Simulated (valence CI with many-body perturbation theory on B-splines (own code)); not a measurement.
Results of a calculation; reference values are marked as such.
**Ladder of approximations for Mt103+**

Level of theory: relativistic CI+MBPT: four valence electrons over a frozen Dirac-Fock core [He], radial functions for each j: 11 s, 11 p, 9 d, 7 f, 5 g, 2 h, 1 i, with the one-electron correlation potential Σ1 (screened to all orders), the two-electron term Σ2, the three-electron term Σ3, Breit, model QED; selected single and double excitations, second order for the rest (own B-spline code, finite nucleus).

No measured spectrum was set against this ion. As an estimate, large intervals hold to a few tenths of a per cent, small ones and those within an open d or f shell to about a per cent. Among the levels kept, up to 280 cm⁻¹ of a level comes from second order outside the variational space, and about a tenth of that is noise between levels of different J, which matters for small intervals.

Each rung adds one term. CI alone is the Dirac-Coulomb CI over the frozen core; QED comes last and gives the full result, which names the levels. Energies are above (2s^2 2p1/2^2) J=0 on the same rung, in Ry.

Levels are named by their leading jj configuration (3d3/2^4 stands for four electrons in 3d with j = 3/2), which in mixed levels can hold well under half, so a name can repeat and another be missing. Letters in brackets count levels of one name in rising energy.

| Level | CI alone |
| --- | --- |
| (2s^2 2p1/2 2p3/2) J=1 | 717.8 |
| (2s^2 2p1/2 2p3/2) J=2 | 720.6 |
| (2s 2p1/2^2 2p3/2) J=2 | 758.9 |
| (2s 2p1/2^2 2p3/2) J=1 | 769.4 |
| (2s^2 2p3/2^2) J=2 | 1444.3 |
| (2s^2 2p3/2^2) J=0 | 1450.5 |
| (2s 2p1/2 2p3/2^2) J=2 [a] | 1474.1 |
| (2s 2p1/2 2p3/2^2) J=3 | 1480.6 |
| (2s 2p1/2 2p3/2^2) J=0 | 1485.8 |
| (2s 2p1/2 2p3/2^2) J=2 [b] | 1491.8 |
| (2s 2p1/2 2p3/2^2) J=1 [a] | 1490.3 |
| (2s 2p1/2 2p3/2^2) J=1 [b] | 1490.7 |
| (2p1/2^2 2p3/2^2) J=2 | 1533.0 |
| (2p1/2^2 2p3/2^2) J=0 | 1539.3 |
| (2s^2 2p1/2 3s) J=0 | 2078.5 |
| (2s^2 2p1/2 3s) J=1 | 2079.1 |

Task: What do these energies become with core correlation, Breit and QED?

Result: (2s^2 2p1/2 2p3/2) J=1 708.1 (-9.68); (2s^2 2p1/2 2p3/2) J=2 708.9 (-11.70); (2s 2p1/2^2 2p3/2) J=2 748.7 (-10.20); (2s 2p1/2^2 2p3/2) J=1 760.3 (-9.06); (2s^2 2p3/2^2) J=2 1425.3 (-19.05); (2s^2 2p3/2^2) J=0 1433.8 (-16.76); (2s 2p1/2 2p3/2^2) J=2 [a] 1455.3 (-18.87); (2s 2p1/2 2p3/2^2) J=3 1458.1 (-22.48); (2s 2p1/2 2p3/2^2) J=0 1469.1 (-16.72); (2s 2p1/2 2p3/2^2) J=2 [b] 1471.5 (-20.28); (2s 2p1/2 2p3/2^2) J=1 [a] 1471.7 (-18.56); (2s 2p1/2 2p3/2^2) J=1 [b] 1472.1 (-18.62); (2p1/2^2 2p3/2^2) J=2 1514.6 (-18.48); (2p1/2^2 2p3/2^2) J=0 1523.1 (-16.18); (2s^2 2p1/2 3s) J=0 2067.5 (-11.00); (2s^2 2p1/2 3s) J=1 2067.6 (-11.53).

Task: How does the ionisation energy move along the ladder, and which term matters most?

Result: CI alone 48753, + Σ1 48754, + Σ2 48754, + Σ3 48754, + Breit 48569, + QED 48549 eV. The largest step is Breit, -184 eV. NIST lists 48500 ± 500 eV (theoretical).

Run time: the run behind this took 2.5 min of wall time on one thread of Arm Neoverse V2. The host was shared, so the time is rough.
